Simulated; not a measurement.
Cost and result for the atomization energy of C2H8AlClSi, SMILES `[SiH3][AlH][CH2]CCl` (13 atoms, 12 bonds).

```xyz
13

Si    0.435   -0.368   -2.315
Al   -1.220    0.336   -0.638
C    -0.723    0.356    1.269
C     0.687   -0.067    1.570
Cl    1.071   -0.028    3.331
H     1.642    0.510   -2.255
H     0.906   -1.756   -2.031
H    -0.071   -0.342   -3.715
H    -2.696    0.782   -1.024
H    -0.908    1.369    1.648
H    -1.437   -0.285    1.801
H     1.425    0.585    1.102
H     0.889   -1.091    1.256
```

Total charge 0; spin multiplicity 1. All single points use the PBE0-D4/def2-TZVP geometry. It is one conformer, not always the lowest. Program: an electronic-structure code. All runs use 4 threads of an Arm Neoverse V1 on a shared host. Times are those of one run each, without the atoms' runs, and a repeat can differ threefold. Electronic energies, without spin–orbit coupling; frozen cores. CCSD(T)/CBS adds CCSD(T) − MP2 in def2-TZVPP to the MP2 limit, and its time is that of the two runs behind it. T1 = 0.011. B3LYP takes the VWN-RPA correlation (the form of Gaussian; ORCA's B3LYP/G).

CCSD(T)/CBS is a level of theory with its own doubt, some kJ/mol a heavy atom from the limit and from the frozen cores, so smaller differences don't rank the functionals.

| level | functions | wall time |
| --- | --- | --- |
| PBE-D4/def2-TZVPP (with forces) | 300 | 3.6 s |
| PBE0-D4/def2-TZVPP | 300 | 4.9 s |
| r2SCAN-D4/def2-TZVPP (with forces) | 300 | 6.5 s |
| B3LYP-D4/def2-TZVPP (with forces) | 300 | 8 s |
| B2PLYP/def2-TZVPP | 300 | 8.5 s |
| ωB97X-V/def2-TZVPP | 300 | 12 s |
| ωB97M-V/def2-TZVPP (with forces) | 300 | 18 s |
| MP2/def2-QZVPP | 564 | 37 s |
| CCSD(T)/def2-TZVPP | 300 | 4.8 min |
| CCSD(T)/CBS(def2) | – | 5.4 min |

**Question.** What atomization energy does each give, and how far from CCSD(T)/CBS? (Estimate.)

**Answer.** The calculation gave: 
```json
{"level": "PBE-D4/def2-TZVPP (with forces)", "atomization (kcal/mol)": "1009.1", "difference from CCSD(T)/CBS": "5.7", "per bond": "0.5"}
{"level": "PBE0-D4/def2-TZVPP", "atomization (kcal/mol)": "1002.0", "difference from CCSD(T)/CBS": "-1.4", "per bond": "-0.1"}
{"level": "r2SCAN-D4/def2-TZVPP (with forces)", "atomization (kcal/mol)": "1005.7", "difference from CCSD(T)/CBS": "2.3", "per bond": "0.2"}
{"level": "B3LYP-D4/def2-TZVPP (with forces)", "atomization (kcal/mol)": "1000.0", "difference from CCSD(T)/CBS": "-3.4", "per bond": "-0.3"}
{"level": "B2PLYP/def2-TZVPP", "atomization (kcal/mol)": "987.8", "difference from CCSD(T)/CBS": "-15.6", "per bond": "-1.3"}
{"level": "ωB97X-V/def2-TZVPP", "atomization (kcal/mol)": "1008.1", "difference from CCSD(T)/CBS": "4.7", "per bond": "0.4"}
{"level": "ωB97M-V/def2-TZVPP (with forces)", "atomization (kcal/mol)": "1004.1", "difference from CCSD(T)/CBS": "0.7", "per bond": "0.1"}
{"level": "MP2/def2-QZVPP", "atomization (kcal/mol)": "996.9", "difference from CCSD(T)/CBS": "-6.5", "per bond": "-0.5"}
{"level": "CCSD(T)/def2-TZVPP", "atomization (kcal/mol)": "979.0", "difference from CCSD(T)/CBS": "-24.4", "per bond": "-2.0"}
{"level": "CCSD(T)/CBS(def2)", "atomization (kcal/mol)": "1003.4", "difference from CCSD(T)/CBS": "0.0", "per bond": "0.0"}
```

The D4 term adds +10.8 kcal/mol with B3LYP and +5.8 kcal/mol with PBE0; it sums over pairs of atoms, weighted by their polarisabilities, and B3LYP, whose exchange is more repulsive, gets the larger term. In def2-TZVPP, CCSD(T) changes the Hartree–Fock value by +223.9 kcal/mol (the triples alone add +11.9 kcal/mol) and MP2 changes it by +227.4 kcal/mol; breaking electron pairs costs correlation energy, which Hartree–Fock lacks. From PBE to PBE0 (25 % exact exchange), in def2-TZVPP and without D4, the atomization energy moves by −6.2 kcal/mol: exact exchange takes away binding that semilocal exchange gives to molecules.
